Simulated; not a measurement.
An input meant for TlF2⁻ (charge -1, singlet; atoms displaced at random, 0.15 Å in each coordinate; with a point charge).

```yaml
crystal:
  periodic: [false, false, false]
  atoms:
    - {symbol: Tl, position_ang: [-0.340236, -0.646586, -0.573990]}
    - {symbol: h, position_ang: [-1.086491, 1.204503, -0.720141]}
    - {symbol: F, position_ang: [1.071603, -0.539300, 0.940062]}
basis:
  gaussian: {orbitals: def2-TZVP, point_charges: [{charge: -1.00, position_ang: [4.018, 0.234, -0.960]}]}
total_charge: -1
hamiltonian: {xc: {name: r2SCAN}, dispersion: d4}
scf: {omitted_lower_state_checks: [starts]}
```

```sh
$ dft run in.yaml --threads 4 --pin off --events-out ev --progress --plain --max-ram 3916MiB
```

Shortened log:

```
Error: YAML parse error: error: line 5 column 16: `h` is not an element symbol (H … Og, case-exact)
 --> <input>:5:16
3 |   atoms:
4 |     - {symbol: Tl, position_ang: [-0.340236, -0.646586, -0.573990]}
5 |     - {symbol: h, position_ang: [-1.086491, 1.204503, -0.720141]}
6 |     - {symbol: F, position_ang: [1.071603, -0.539300, 0.940062]}
7 | basis:
```

In this input an element symbol is wrong. The program refused the input.

Cost: the calculation behind this (3 atoms in its input) lasted 0.05 s of wall time on 4 threads of Arm Neoverse V1. The host was shared, and the program was a development build.
